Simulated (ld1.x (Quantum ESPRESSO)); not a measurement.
## Scattering properties, TM potential for caesium

- Element: Cs
- Generator: ld1.x (Quantum ESPRESSO) 7.5
- Type: norm-conserving Troullier–Martins (Kleinman–Bylander form)
- Functional: PW91
- Relativity: scalar-relativistic
- Frozen core: [Kr] 4d10 5s2
- Valence charge: 7
- Reference configuration: 5p6 5d0 6s1 6p0
- Partial waves: 6s (bound): rc 4.20 bohr; 5p (bound): rc 3.10 bohr; 5d (bound, empty): rc 4.15 bohr
- Local potential: all-electron potential smoothed inside 2.40 bohr (lloc = -1)
- Core correction: none

The phase is arctan(r·u′/u) with u = r·R(r), unwrapped; energies in Ry, scanned from -3 to 5 Ry. A pole is an energy at which the radial function vanishes at the test radius. The pseudo phase is shifted by a multiple of π to meet the all-electron one at the reference energy, and phase errors are pseudo minus all-electron; the curves can meet again beyond the range given. Levels narrower than the energy grid can be missing from the lists of poles. n/a: not evaluated, since a narrow level or a reset projector energy made the automatic matching unsafe.

Q: For each channel, where are the poles, and over which energies does the pseudopotential scatter like the atom?

A:

```csv
channel,radius (bohr),reference energy (Ry),"poles, all-electron","poles, pseudo",unbroken range about the reference energy with phases within 0.05 rad,phase error 1 Ry above the reference energy (rad)
s,4.53,-0.15,"0.70, 3.84","0.55, 1.68, 4.86",n/a,n/a
p,4.53,-1.00,"-0.97, 1.29, 4.59","-0.97, 1.21, 3.79",below 0.1,-0.015
d,4.53,-0.03,"0.30, 2.45","0.30, 2.44",below 3.6,+0.002
```

Note: ghost state, extra bound levels that the all-electron valence spectrum of the same l lacks: s at -44.1 eV. A true bound ghost makes a file unfit for plane-wave use.

Phases in the s channel:

```json
{"E (Ry)": "-3.00", "all-electron": "1.435", "pseudo": "-1.706"}
{"E (Ry)": "-2.52", "all-electron": "1.419", "pseudo": "-1.720"}
{"E (Ry)": "-2.04", "all-electron": "1.377", "pseudo": "-1.740"}
{"E (Ry)": "-1.56", "all-electron": "-1.765", "pseudo": "-1.771"}
{"E (Ry)": "-1.08", "all-electron": "-1.823", "pseudo": "-1.827"}
{"E (Ry)": "-0.60", "all-electron": "-1.968", "pseudo": "-1.972"}
{"E (Ry)": "-0.12", "all-electron": "-3.156", "pseudo": "-3.156"}
{"E (Ry)": "0.36", "all-electron": "-4.567", "pseudo": "-4.599"}
{"E (Ry)": "0.84", "all-electron": "-4.749", "pseudo": "-4.924"}
{"E (Ry)": "1.32", "all-electron": "-4.871", "pseudo": "-7.707"}
{"E (Ry)": "1.80", "all-electron": "-5.163", "pseudo": "-7.881"}
{"E (Ry)": "2.28", "all-electron": "-7.212", "pseudo": "-7.984"}
{"E (Ry)": "2.76", "all-electron": "-7.686", "pseudo": "-8.225"}
{"E (Ry)": "3.24", "all-electron": "-7.790", "pseudo": "-10.324"}
{"E (Ry)": "3.72", "all-electron": "-7.843", "pseudo": "-10.831"}
{"E (Ry)": "4.20", "all-electron": "-7.885", "pseudo": "-10.930"}
{"E (Ry)": "4.68", "all-electron": "-7.931", "pseudo": "-10.981"}
```

Time and hardware: the calculation behind this took 3 s of wall time on one thread (processor not recorded).
